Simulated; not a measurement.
A set of 12 reactions (ligand exchange), with CCSD(T)/CBS values in kJ/mol:

| reaction | ΔE |
| --- | --- |
| `O[SiH](O)C[SiH](O)Cl` + NH₃ → `N[SiH](O)Cl` + `C[SiH](O)O` | -30.8 |
| `O=C[Te][SiH2][AlH2]` + `OC[SiH2][SiH3]` → `[AlH2][O]C[SiH2][SiH3]` + `O=C[Te][SiH3]` | -107.9 |
| `BCC(B)C` + `[OH][Ga]([Cl])[O][SiH3]` → `B[O][Ga]([Cl])[O][SiH3]` + `BC(C)C` | -110.8 |
| `[SiH3]CSCS` + `OB(O)[SiH3]` → `OB([SiH3])O[SiH3]` + `CSCS` | -112.4 |
| `O[SiH](O)[GeH3]` + `[SiH3]S` → `O[SiH](O)S[SiH3]` + GeH₄ | -74.5 |
| `[NH2][AlH][SiH2][SiH2]Cl` + HBr → `[NH2][AlH][Br]` + `[SiH3][SiH2]Cl` | -147.0 |
| `O[SiH](F)[SiH2]I` + HBr → `O[SiH](F)[SiH2]Br` + HI | -1.2 |
| `CC[Si]SC` + NH₃ → `CC[Si]N` + CH₃SH | -3.3 |
| `[AlH2][SiH2][GeH3]` + HCl → `[AlH2][SiH2]Cl` + GeH₄ | -60.7 |
| `N[Si](F)(F)[SiH3]` + `NC(N)S` → `NC(S)N[SiH3]` + `N[SiH](F)F` | -61.1 |
| `CB([SiH3])S` + `C[S][Sn][OH]` → `C[S][Sn][O][SiH3]` + `CBS` | -122.8 |
| `F[SiH](F)O[SiH2]S` + H₂S → `F[SiH](F)S` + `O[SiH2]S` | 75.7 |

Program: an electronic-structure code. Geometries: PBE0-D4/def2-TZVP. ΔE: electronic, gas phase. CBS: MP2 limit from def2 TZ/QZ plus the TZ coupled-cluster correction, frozen cores. This one scheme is used for every species. DFT in def2-TZVPP. B3LYP here is the variant with VWN-RPA as its local correlation; programs differ in this. def2 core potentials past Kr. For Br, Ga, Ge, I, Sn, Te outer-core shells are correlated without core-valence functions, which leaves a few kJ/mol of doubt a bond. Scalar relativity is left out up to krypton. One conformer a species, not always the lowest. Close contacts that the SMILES don't draw, and that count in the energies: Al···Te 2.86 Å in `O=C[Te][SiH2][AlH2]`.

Give the mean, mean absolute and largest difference (level minus CCSD(T)/CBS, kJ/mol) for: PBE-D4, B3LYP-D4, ωB97X-V, B2PLYP, r2SCAN, PBE0, MP2/def2-TZVPP, SCS-MP2/def2-TZVPP, CCSD/def2-TZVPP, CCSD(T)/def2-TZVPP, MP2/def2-QZVPP, HF/CBS(def2), MP2/CBS(def2), CCSD/CBS(def2). (An estimate is asked.)

The program gave:
```csv
level,mean,mean absolute,largest
PBE-D4,11.6,14.9,24.9
B3LYP-D4,-2.2,4.3,-16.9
ωB97X-V,-2.2,3.7,-7.9
B2PLYP,-5.8,6.2,-17.2
r2SCAN,1.2,3.7,9.1
PBE0,5.0,8.3,16.3
MP2/def2-TZVPP,-3.0,4.6,-11.3
SCS-MP2/def2-TZVPP,-7.0,7.6,-16.9
CCSD/def2-TZVPP,-3.7,5.2,-14.7
CCSD(T)/def2-TZVPP,-0.5,2.2,-4.8
MP2/def2-QZVPP,-3.0,5.6,11.3
HF/CBS(def2),-23.4,27.3,-70.0
MP2/CBS(def2),-2.5,6.0,13.4
CCSD/CBS(def2),-3.2,4.0,-9.9
```

The largest T1 diagnostic in the set is 0.016, for `C[S][Sn][OH]` (customary mark 0.02).

CCSD(T)/CBS is a level of theory with its own doubt, and the functionals carry their triple-zeta basis error, so these figures describe this set and don't rank the functionals.

Wall times of runs on species here (2 to 15 atoms): PBE-D4/def2-TZVPP single point (45 runs), 0.2 to 11 s each on 2 to 4 threads, plus one NVIDIA H100 GPU for 3 of the runs; CCSD(T)/def2-QZVPP single point (8 runs), 0.95 to 33 s each on 2 to 4 threads, plus one NVIDIA H100 GPU for one of the runs; MP2/def2-QZVPP single point (37 runs), 5.5 to 57 s each on 2 to 4 threads, plus one NVIDIA H100 GPU for 4 of the runs; PBE0-D4/def2-TZVP vibrational analysis (35 runs), 1.5 s to 6.1 min each on 2 to 4 threads, plus one NVIDIA H100 GPU for one of the runs. They ran on various AMD EPYC, Arm Neoverse and Intel Xeon processors (where recorded). Some hosts and some GPUs were shared, and the program was a development build.
